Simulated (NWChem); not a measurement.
Molecule: C3H12AlN; SMILES of its parts CN(C)C.[AlH3]

```xyz
17

Al     0.0000     0.0000    -1.6893
H      0.8678     1.3395    -1.9581
H      0.7262    -1.4213    -1.9581
H     -1.5940     0.0817    -1.9581
C      1.4012    -0.0709     0.8764
N      0.0000     0.0000     0.4071
C     -0.7620    -1.1780     0.8764
C     -0.6392     1.2489     0.8764
H      1.4478    -0.0726     1.9884
H      1.9617     0.7997     0.4864
H      1.8706    -0.9943     0.4873
H     -1.7963    -1.1228     0.4873
H     -0.7868    -1.2175     1.9884
H     -0.2883    -2.0988     0.4864
H     -0.6610     1.2901     1.9884
H     -0.0742     2.1171     0.4873
H     -1.6734     1.2991     0.4864
```
Atoms are numbered in this order, from 1.

Level: PBE-D3(BJ)/def2-SVP (NWChem), optimised geometry, unscaled harmonic frequencies. 

**Question.** List the harmonic frequencies with IR intensities, and the thermochemistry.

**Answer.** 
```json
[
 {"frequency (cm⁻¹)": "144", "IR intensity (km/mol)": "0.0"},
 {"frequency (cm⁻¹)": "200", "IR intensity (km/mol)": "3.2"},
 {"frequency (cm⁻¹)": "200", "IR intensity (km/mol)": "3.2"},
 {"frequency (cm⁻¹)": "237", "IR intensity (km/mol)": "0.0"},
 {"frequency (cm⁻¹)": "278", "IR intensity (km/mol)": "0.9"},
 {"frequency (cm⁻¹)": "279", "IR intensity (km/mol)": "0.0"},
 {"frequency (cm⁻¹)": "279", "IR intensity (km/mol)": "0.0"},
 {"frequency (cm⁻¹)": "404", "IR intensity (km/mol)": "1.5"},
 {"frequency (cm⁻¹)": "404", "IR intensity (km/mol)": "1.5"},
 {"frequency (cm⁻¹)": "491", "IR intensity (km/mol)": "33.7"},
 {"frequency (cm⁻¹)": "516", "IR intensity (km/mol)": "21.2"},
 {"frequency (cm⁻¹)": "516", "IR intensity (km/mol)": "21.2"},
 {"frequency (cm⁻¹)": "739", "IR intensity (km/mol)": "534.8"},
 {"frequency (cm⁻¹)": "746", "IR intensity (km/mol)": "155.3"},
 {"frequency (cm⁻¹)": "746", "IR intensity (km/mol)": "155.3"},
 {"frequency (cm⁻¹)": "833", "IR intensity (km/mol)": "1.4"},
 {"frequency (cm⁻¹)": "1008", "IR intensity (km/mol)": "20.8"},
 {"frequency (cm⁻¹)": "1008", "IR intensity (km/mol)": "20.8"},
 {"frequency (cm⁻¹)": "1027", "IR intensity (km/mol)": "0.0"},
 {"frequency (cm⁻¹)": "1075", "IR intensity (km/mol)": "7.9"},
 {"frequency (cm⁻¹)": "1075", "IR intensity (km/mol)": "7.8"},
 {"frequency (cm⁻¹)": "1204", "IR intensity (km/mol)": "3.0"},
 {"frequency (cm⁻¹)": "1237", "IR intensity (km/mol)": "5.0"},
 {"frequency (cm⁻¹)": "1237", "IR intensity (km/mol)": "5.0"},
 {"frequency (cm⁻¹)": "1368", "IR intensity (km/mol)": "2.9"},
 {"frequency (cm⁻¹)": "1368", "IR intensity (km/mol)": "2.9"},
 {"frequency (cm⁻¹)": "1397", "IR intensity (km/mol)": "0.0"},
 {"frequency (cm⁻¹)": "1409", "IR intensity (km/mol)": "2.3"},
 {"frequency (cm⁻¹)": "1412", "IR intensity (km/mol)": "1.6"},
 {"frequency (cm⁻¹)": "1412", "IR intensity (km/mol)": "1.6"},
 {"frequency (cm⁻¹)": "1428", "IR intensity (km/mol)": "23.2"},
 {"frequency (cm⁻¹)": "1428", "IR intensity (km/mol)": "23.2"},
 {"frequency (cm⁻¹)": "1439", "IR intensity (km/mol)": "47.0"},
 {"frequency (cm⁻¹)": "1796", "IR intensity (km/mol)": "275.3"},
 {"frequency (cm⁻¹)": "1796", "IR intensity (km/mol)": "275.3"},
 {"frequency (cm⁻¹)": "1808", "IR intensity (km/mol)": "44.3"},
 {"frequency (cm⁻¹)": "2949", "IR intensity (km/mol)": "16.7"},
 {"frequency (cm⁻¹)": "2949", "IR intensity (km/mol)": "16.7"},
 {"frequency (cm⁻¹)": "2954", "IR intensity (km/mol)": "67.4"},
 {"frequency (cm⁻¹)": "3058", "IR intensity (km/mol)": "20.3"},
 {"frequency (cm⁻¹)": "3059", "IR intensity (km/mol)": "0.6"},
 {"frequency (cm⁻¹)": "3059", "IR intensity (km/mol)": "0.6"},
 {"frequency (cm⁻¹)": "3096", "IR intensity (km/mol)": "0.0"},
 {"frequency (cm⁻¹)": "3098", "IR intensity (km/mol)": "3.2"},
 {"frequency (cm⁻¹)": "3098", "IR intensity (km/mol)": "3.2"}
]
```

```json
{
  "zero_point_energy": "87.5 kcal/mol",
  "thermal correction to the enthalpy at 298.15 K (with zero-point energy)": "93.4 kcal/mol",
  "heat capacity Cv": "31.2 cal/(mol K)",
  "entropy at 298.15 K and 1 atm (symmetry number 3)": "82.8 cal/(mol K)",
  "dipole_moment": "5.25 D"
}
```

Rigid rotor and harmonic oscillator.
